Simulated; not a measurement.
## Nudged elastic band run: FH7N2Si

The input (input.yaml):

```yaml
crystal:
  periodic: [false, false, false]
  atoms:
    - { symbol: Si, position_ang: [-0.08898, 0.18678, 0.022422] }
    - { symbol: "N", position_ang: [0.050128, -0.090759, 1.771073] }
    - { symbol: H, position_ang: [-0.8239, -0.251404, 2.267265] }
    - { symbol: H, position_ang: [0.593555, 0.596525, 2.289202] }
    - { symbol: H, position_ang: [1.315945, 0.279969, -0.433623] }
    - { symbol: "N", position_ang: [-0.900399, 1.584292, -0.572826] }
    - { symbol: H, position_ang: [-1.909534, 1.652258, -0.594678] }
    - { symbol: H, position_ang: [-0.464314, 2.496985, -0.585487] }
    - { symbol: H, position_ang: [-0.847809, -0.988439, -0.460899] }
    - { symbol: F, position_ang: [1.416432, -2.312633, 1.336713] }
    - { symbol: H, position_ang: [0.936376, -1.544274, 1.674837] }
basis:
  gaussian: { orbitals: "6-31G*" }
hamiltonian:
  xc: r2scan
  dispersion: d4
neb:
  order_check: false
  images: 7
  f_tol: 0.03
  max_iterations: 57
  final_atoms:
    - { symbol: Si, position_ang: [0.24898525, -0.28334809, -0.79648282] }
    - { symbol: "N", position_ang: [-0.46896003, 0.07634764, 2.4495988] }
    - { symbol: H, position_ang: [-1.10494937, -0.68894693, 2.66930729] }
    - { symbol: H, position_ang: [-0.28294922, 0.55194399, 3.33117723] }
    - { symbol: H, position_ang: [0.7504911, -0.20422751, -2.19285446] }
    - { symbol: "N", position_ang: [-0.36137743, 1.24536186, -0.35767609] }
    - { symbol: H, position_ang: [-0.69550379, 1.3016602, 0.60689375] }
    - { symbol: H, position_ang: [0.11014372, 2.09124404, -0.65508552] }
    - { symbol: H, position_ang: [-0.813793, -1.30754, -0.63487972] }
    - { symbol: F, position_ang: [1.48583561, -0.81325045, 0.12568611] }
    - { symbol: H, position_ang: [0.40957716, -0.35994475, 2.16831443] }
  initial_path:
    images:
      - { positions_ang: [[-0.08898, 0.18678, 0.022422], [0.050128, -0.090759, 1.771073], [-0.8239, -0.251404, 2.267265], [0.593555, 0.596525, 2.289202], [1.315945, 0.279969, -0.433623], [-0.900399, 1.584292, -0.572826], [-1.909534, 1.652258, -0.594678], [-0.464314, 2.496985, -0.585487], [-0.847809, -0.988439, -0.460899], [1.416432, -2.312633, 1.336713], [0.936376, -1.544274, 1.674837]] }
      - { positions_ang: [[-0.06691177, 0.14359725, 0.01599831], [0.03872017, -0.07670419, 1.86984899], [-0.83537826, -0.26910879, 2.37344009], [0.66550334, 0.50474601, 2.39193143], [1.33068489, 0.21801125, -0.44833989], [-0.89205868, 1.56517984, -0.57311756], [-1.90402892, 1.60263137, -0.65989041], [-0.43610636, 2.4808891, -0.59537403], [-0.80670468, -1.03376599, -0.47429221], [1.31104001, -2.10740972, 1.14172613], [0.87274026, -1.41876614, 1.67206816]] }
      - { positions_ang: [[-0.04484354, 0.10041451, 0.00957462], [0.02731234, -0.06264937, 1.96862497], [-0.84685652, -0.28681358, 2.47961518], [0.73745167, 0.41296703, 2.49466086], [1.34542478, 0.15605351, -0.46305679], [-0.88371836, 1.54606768, -0.57340912], [-1.89852384, 1.55300474, -0.72510283], [-0.40789872, 2.4647932, -0.60526106], [-0.76560035, -1.07909298, -0.48768541], [1.20564802, -1.90218645, 0.94673925], [0.80910453, -1.29325829, 1.66929932]] }
      - { positions_ang: [[-0.02277531, 0.05723176, 0.00315093], [0.01590451, -0.04859456, 2.06740096], [-0.85833478, -0.30451836, 2.58579027], [0.80940001, 0.32118804, 2.5973903], [1.36016467, 0.09409576, -0.47777368], [-0.87537804, 1.52695553, -0.57370068], [-1.89301876, 1.50337811, -0.79031524], [-0.37969108, 2.4486973, -0.61514809], [-0.72449603, -1.12441997, -0.50107862], [1.10025603, -1.69696317, 0.75175238], [0.74546879, -1.16775043, 1.66653048]] }
      - { positions_ang: [[-0.00070708, 0.01404902, -0.00327276], [0.00449668, -0.03453975, 2.16617695], [-0.86981304, -0.32222315, 2.69196536], [0.88134834, 0.22940905, 2.70011973], [1.37490456, 0.03213801, -0.49249058], [-0.86703772, 1.50784337, -0.57399224], [-1.88751368, 1.45375148, -0.85552766], [-0.35148345, 2.43260139, -0.62503512], [-0.68339171, -1.16974696, -0.51447182], [0.99486404, -1.49173989, 0.5567655], [0.68183305, -1.04224258, 1.66376164]] }
      - { positions_ang: [[0.061716, -0.06030026, -0.20157528], [-0.11386749, -0.0068179, 2.23703241], [-0.92859712, -0.4139041, 2.68630084], [0.59027395, 0.31004279, 2.8578841], [1.2188012, -0.02695337, -0.91758155], [-0.74062265, 1.44222299, -0.5199132], [-1.58951121, 1.41572866, -0.48992231], [-0.23607665, 2.34726206, -0.63254772], [-0.71599203, -1.20419522, -0.5445738], [1.11760693, -1.32211753, 0.44899566], [0.61376908, -0.87166812, 1.78989984]] }
      - { positions_ang: [[0.12413908, -0.13464954, -0.39987779], [-0.23223167, 0.02090395, 2.30788787], [-0.9873812, -0.50558504, 2.68063633], [0.29919956, 0.39067652, 3.01564848], [1.06269783, -0.08604475, -1.34267252], [-0.61420758, 1.37660261, -0.46583416], [-1.29150873, 1.37770584, -0.12431695], [-0.12066986, 2.26192272, -0.64006032], [-0.74859236, -1.23864348, -0.57467577], [1.24034982, -1.15249517, 0.34122581], [0.54570511, -0.70109366, 1.91603804]] }
      - { positions_ang: [[0.18656217, -0.20899881, -0.59818031], [-0.35059585, 0.04862579, 2.37874333], [-1.04616529, -0.59726598, 2.67497181], [0.00812517, 0.47131026, 3.17341286], [0.90659446, -0.14513613, -1.76776349], [-0.4877925, 1.31098224, -0.41175513], [-0.99350626, 1.33968302, 0.2412884], [-0.00526307, 2.17658338, -0.64757292], [-0.78119268, -1.27309174, -0.60477775], [1.36309271, -0.98287281, 0.23345596], [0.47764114, -0.5305192, 2.04217623]] }
      - { positions_ang: [[0.24898525, -0.28334809, -0.79648282], [-0.46896003, 0.07634764, 2.4495988], [-1.10494937, -0.68894693, 2.66930729], [-0.28294922, 0.55194399, 3.33117723], [0.7504911, -0.20422751, -2.19285446], [-0.36137743, 1.24536186, -0.35767609], [-0.69550379, 1.3016602, 0.60689375], [0.11014372, 2.09124404, -0.65508552], [-0.813793, -1.30754, -0.63487972], [1.48583561, -0.81325045, 0.12568611], [0.40957716, -0.35994475, 2.16831443]] }
```

Launched with:

```bash
$ dft run input.yaml --threads 2 --pin off --max-ram 3072MiB --backend cpu --events-out ev --progress --plain --runs-dir out
```

Output, in part (warnings, iteration lines, the closing report on the highest movable image, with atoms numbered from 0):

```
NEB end point (image 0): max|allowed force component| = 2.156e-2 eV/Å (the criterion of neb.relax_end_points is 1.000e-2)
NEB end point (image 8): max|allowed force component| = 1.998e-2 eV/Å (the criterion of neb.relax_end_points is 1.000e-2)
NEB iter   1: max|band force component| = 2.553e1 eV/Å  barrier→ = 3.7197 eV  barrier← = 4.7678 eV  Δτ_max = 0.2000 Å  (242 SCF iters)
NEB iter   2: max|band force component| = 1.882e0 eV/Å  barrier→ = 1.3342 eV  barrier← = 2.3823 eV  Δτ_max = 0.2000 Å  (225 SCF iters)
NEB iter   3: max|band force component| = 2.886e0 eV/Å  barrier→ = 1.1602 eV  barrier← = 2.2083 eV  Δτ_max = 0.1009 Å  (209 SCF iters)
NEB iter   4: max|band force component| = 1.845e0 eV/Å  barrier→ = 0.9043 eV  barrier← = 1.9524 eV  Δτ_max = 0.1007 Å  (199 SCF iters)
NEB iter   5: max|band force component| = 1.585e0 eV/Å  barrier→ = 0.5389 eV  barrier← = 1.5870 eV  Δτ_max = 0.1007 Å  (209 SCF iters)
NEB iter   6: max|band force component| = 2.415e0 eV/Å  barrier→ = 0.5261 eV  barrier← = 1.5742 eV  Δτ_max = 0.0510 Å  (198 SCF iters)
NEB iter   7: max|band force component| = 1.197e0 eV/Å  barrier→ = 0.5093 eV  barrier← = 1.5574 eV  Δτ_max = 0.0500 Å  (201 SCF iters)
NEB iter   8: max|band force component| = 7.384e-1 eV/Å  barrier→ = 0.4728 eV  barrier← = 1.5209 eV  Δτ_max = 0.1003 Å  (203 SCF iters)
NEB iter   9: max|band force component| = 7.030e-1 eV/Å  barrier→ = 0.4010 eV  barrier← = 1.4491 eV  Δτ_max = 0.0500 Å  (198 SCF iters)
NEB iter  10: max|band force component| = 5.586e-1 eV/Å  barrier→ = 0.3287 eV  barrier← = 1.3768 eV  Δτ_max = 0.0500 Å  (199 SCF iters)
NEB iter  11: max|band force component| = 4.410e-1 eV/Å  barrier→ = 0.2664 eV  barrier← = 1.3145 eV  CI = image 2  Δτ_max = 0.1006 Å  (201 SCF iters)
NEB iter  12: max|band force component| = 4.235e-1 eV/Å  barrier→ = 0.4031 eV  barrier← = 1.4512 eV  CI = image 2  Δτ_max = 0.2000 Å  (199 SCF iters)
NEB iter  13: max|band force component| = 4.318e-1 eV/Å  barrier→ = 0.4762 eV  barrier← = 1.5243 eV  CI = image 2  Δτ_max = 0.1009 Å  (197 SCF iters)
NEB iter  14: max|band force component| = 3.553e-1 eV/Å  barrier→ = 0.4563 eV  barrier← = 1.5044 eV  CI = image 2  Δτ_max = 0.1010 Å  (200 SCF iters)
NEB iter  15: max|band force component| = 4.336e-1 eV/Å  barrier→ = 0.4544 eV  barrier← = 1.5025 eV  CI = image 2  Δτ_max = 0.0502 Å  (196 SCF iters)
NEB iter  16: max|band force component| = 3.288e-1 eV/Å  barrier→ = 0.4529 eV  barrier← = 1.5010 eV  CI = image 2  Δτ_max = 0.0503 Å  (202 SCF iters)
NEB iter  17: max|band force component| = 2.846e-1 eV/Å  barrier→ = 0.4511 eV  barrier← = 1.4992 eV  CI = image 2  Δτ_max = 0.1006 Å  (201 SCF iters)
NEB iter  18: max|band force component| = 2.440e-1 eV/Å  barrier→ = 0.4505 eV  barrier← = 1.4986 eV  CI = image 2  Δτ_max = 0.0978 Å  (198 SCF iters)
NEB iter  19: max|band force component| = 1.769e-1 eV/Å  barrier→ = 0.4501 eV  barrier← = 1.4982 eV  CI = image 2  Δτ_max = 0.0991 Å  (199 SCF iters)
NEB iter  20: max|band force component| = 1.846e-1 eV/Å  barrier→ = 0.4500 eV  barrier← = 1.4981 eV  CI = image 2  Δτ_max = 0.0455 Å  (200 SCF iters)
NEB iter  21: max|band force component| = 8.888e-2 eV/Å  barrier→ = 0.4500 eV  barrier← = 1.4981 eV  CI = image 2  Δτ_max = 0.0500 Å  (193 SCF iters)
NEB iter  22: max|band force component| = 8.179e-2 eV/Å  barrier→ = 0.4499 eV  barrier← = 1.4980 eV  CI = image 2  Δτ_max = 0.0501 Å  (187 SCF iters)
NEB iter  23: max|band force component| = 1.323e-1 eV/Å  barrier→ = 0.4499 eV  barrier← = 1.4980 eV  CI = image 2  Δτ_max = 0.0250 Å  (186 SCF iters)
NEB iter  24: max|band force component| = 4.622e-2 eV/Å  barrier→ = 0.4499 eV  barrier← = 1.4980 eV  CI = image 2  Δτ_max = 0.0438 Å  (181 SCF iters)
NEB iter  25: max|band force component| = 4.441e-2 eV/Å  barrier→ = 0.4499 eV  barrier← = 1.4980 eV  CI = image 2  Δτ_max = 0.0499 Å  (174 SCF iters)
NEB iter  26: max|band force component| = 7.334e-2 eV/Å  barrier→ = 0.4499 eV  barrier← = 1.4980 eV  CI = image 2  Δτ_max = 0.0251 Å  (184 SCF iters)
NEB iter  27: max|band force component| = 3.079e-2 eV/Å  barrier→ = 0.4499 eV  barrier← = 1.4980 eV  CI = image 2  Δτ_max = 0.0076 Å  (160 SCF iters)
NEB iter  28: max|band force component| = 2.324e-2 eV/Å  barrier→ = 0.4499 eV  barrier← = 1.4980 eV  CI = image 2  Δτ_max = 0.0000 Å  (344 SCF iters)
Total energy: -13685.03687719 eV, -502.9158291854 hartree
Atom 0 at     0.064186    -0.061690     0.031480 Å, force     0.000212    -0.000153     0.000153 eV/Å
Atom 1 at     0.083905    -0.133307     1.914375 Å, force    -0.000555     0.000198     0.000179 eV/Å
Atom 2 at    -0.833859    -0.217193     2.348791 Å, force     0.000082     0.000041     0.000089 eV/Å
Atom 3 at     0.591075     0.626081     2.366200 Å, force     0.000245    -0.000093    -0.000128 eV/Å
Atom 4 at     1.423445     0.304361    -0.424542 Å, force     0.000028     0.000102     0.000093 eV/Å
Atom 5 at    -0.782788     1.381269    -0.454540 Å, force    -0.000145     0.000116    -0.000254 eV/Å
Atom 6 at    -1.790516     1.441104    -0.522181 Å, force    -0.000013    -0.000163     0.000006 eV/Å
Atom 7 at    -0.347940     2.293404    -0.505369 Å, force     0.000111    -0.000037     0.000074 eV/Å
Atom 8 at    -0.903635    -1.071115    -0.452182 Å, force    -0.000054     0.000038    -0.000009 eV/Å
Atom 9 at     1.076556    -1.788187     0.724271 Å, force    -0.000115     0.000142    -0.000081 eV/Å
Atom 10 at     0.697071    -1.165429     1.687697 Å, force     0.000204    -0.000191    -0.000123 eV/Å
Dipole moment:    -0.413030     0.687552     0.544942 e Å
```

The run converged. A vibrational analysis at the climbing image gives one clearly imaginary mode, 542i cm⁻¹: a first-order saddle point. The orbitals stay closed-shell, which can raise the energy where a bond breaks towards radicals; this wasn't checked here.

Final band (atoms are numbered from 1 in the order of the input):

```csv
image,path coordinate (Å),energy (kcal/mol),Si1–N2 (Å),F10–H11 (Å),Si1–F10 (Å)
0,0.00,0.0,1.78,0.97,3.20
1,0.60,2.5,1.80,0.99,2.66
2,1.20,10.4,1.88,1.21,2.12
3,2.17,-3.9,2.00,2.13,1.70
4,3.14,-6.8,2.11,2.21,1.68
5,4.11,-17.7,2.32,2.31,1.64
6,5.08,-22.9,2.72,2.51,1.63
7,6.04,-23.5,3.17,2.35,1.63
8,7.01,-24.2,3.34,2.35,1.63
```

The run took 8.1 min on 2 threads of Arm Neoverse V2 (shared host), peak memory 0.15 GiB.
